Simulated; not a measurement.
One change: `CC(C)(C)[NH][Ge]([F])([Cl])[Cl]` becomes `CC(C)(C)N`.

PBE0-D4/def2-TZVP geometries, multiplicity 1. Each molecule was computed in one conformer, which needn't be the lowest.

Scalar relativity is left out up to krypton.

```json
{"property": "size of the dipole moment (B3LYP/def2-TZVPP) / D", "`CC(C)(C)[NH][Ge]([F])([Cl])[Cl]`": "3.11"}
{"property": "HOMO energy (ωB97M-V/def2-TZVPP) / eV", "`CC(C)(C)[NH][Ge]([F])([Cl])[Cl]`": "-10.02"}
{"property": "size of the dipole moment (PBE/def2-TZVPP) / D", "`CC(C)(C)[NH][Ge]([F])([Cl])[Cl]`": "3.08"}
{"property": "HOMO–LUMO gap (B3LYP/def2-TZVPP) / eV", "`CC(C)(C)[NH][Ge]([F])([Cl])[Cl]`": "6.27"}
{"property": "HOMO energy (PBE0/def2-TZVPP) / eV", "`CC(C)(C)[NH][Ge]([F])([Cl])[Cl]`": "-7.67"}
{"property": "LUMO energy (PBE/def2-TZVPP) / eV", "`CC(C)(C)[NH][Ge]([F])([Cl])[Cl]`": "-1.88"}
```

(1) What does the change do to each property? (Estimate.)

Answers

(1) Computed: 
```
                                        property  `CC(C)(C)N`  shift
size of the dipole moment (B3LYP/def2-TZVPP) / D         1.16  -1.95
           HOMO energy (ωB97M-V/def2-TZVPP) / eV        -9.26   0.76
  size of the dipole moment (PBE/def2-TZVPP) / D         1.11  -1.97
           HOMO–LUMO gap (B3LYP/def2-TZVPP) / eV         7.12   0.85
              HOMO energy (PBE0/def2-TZVPP) / eV        -6.84   0.83
               LUMO energy (PBE/def2-TZVPP) / eV         0.06   1.94
```

With PBE0 the HOMO rises by 0.83 eV and the LUMO rises by 1.67 eV, so the gap widens by about 0.84 eV. PBE moves the HOMO by 0.89 eV and ωB97M-V by 0.76 eV. Dipoles are sizes alone; their direction can turn.

B3LYP here is the variant with VWN-RPA as its local correlation; programs differ in this.

Positive LUMOs are unbound, so they and the gaps depend on the basis.

Wall-clock times of runs on species here (16 to 19 atoms): PBE0-D4/def2-TZVPP single point (2 runs), 4.1 to 6.5 s each on 4 to 6 threads, plus one NVIDIA H100 GPU for one of the runs; B97M-V/def2-TZVPP single point (2 runs), 6 to 14 s each on 4 to 6 threads, plus one NVIDIA H100 GPU for one of the runs; PBE0-D4/def2-TZVP relaxation (2 runs), 31 to 34 s each on 4 to 6 threads, plus one NVIDIA H100 GPU for one of the runs; PBE0-D4/def2-TZVP vibrational analysis, 5.1 min on 4 threads. The processor wasn't recorded. Some GPUs were shared, and the program was a development build.
